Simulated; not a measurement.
Values are calculated unless marked as measured or tabulated.
All-electron atom: Rn II in [Hg] 6p5. Code: a radial shooting solver on a logarithmic mesh with Libxc functionals. Model: scalar-relativistic Kohn-Sham, r2SCAN, spin-polarised, spherical densities, finite nucleus; open shells are filled with parallel spins first (spin-orbit coupling, left out, can overturn this in heavy ions); meta-GGA in the generalised Kohn-Sham scheme; Fermi nuclear charge, rms radius 5.6915 fm.

Radial electron density D(r) = 4 pi r^2 rho(r):

| r (bohr) | D(r) (e/bohr) | spin D(r) |
|---|---|---|
| 0.001065 | 17.05 | -0.0000266 |
| 0.001444 | 25.65 | -0.0000369 |
| 0.001941 | 37.31 | -0.0000459 |
| 0.002631 | 53.12 | -0.0000440 |
| 0.003565 | 72.44 | -0.00000384 |
| 0.004793 | 92.77 | 0.000136 |
| 0.006496 | 111.1 | 0.000527 |
| 0.008734 | 121.0 | 0.00143 |
| 0.01184 | 119.4 | 0.00337 |
| 0.01591 | 110.6 | 0.00674 |
| 0.02157 | 109.2 | 0.0115 |
| 0.02923 | 129.8 | 0.0152 |
| 0.0393 | 159.1 | 0.0128 |
| 0.05326 | 161.2 | 0.00257 |
| 0.07161 | 135.4 | -0.00109 |
| 0.09705 | 137.1 | 0.0174 |
| 0.1315 | 157.0 | 0.0252 |
| 0.1768 | 120.8 | -0.000232 |
| 0.2397 | 91.54 | 0.0263 |
| 0.3222 | 108.8 | 0.0474 |
| 0.4367 | 78.07 | -0.00338 |
| 0.5918 | 38.43 | 0.0989 |
| 0.7957 | 29.88 | 0.0944 |
| 1.078 | 18.69 | -0.0219 |
| 1.45 | 8.984 | 0.287 |
| 1.965 | 5.194 | 0.603 |
| 2.642 | 2.585 | 0.420 |
| 3.58 | 0.6888 | 0.118 |
| 4.852 | 0.07866 | 0.0117 |
| 6.524 | 0.003410 | 0.000339 |

D(r) has 4 maxima, at r = 0.00977, 0.0465, 0.129, 0.327 bohr, and minima at 0.0191, 0.0827, 0.232 bohr, inside which lie 1.85, 10.95, 30.06 electrons.

The run behind this took 0.29 s (wall time) on one thread (processor not recorded).
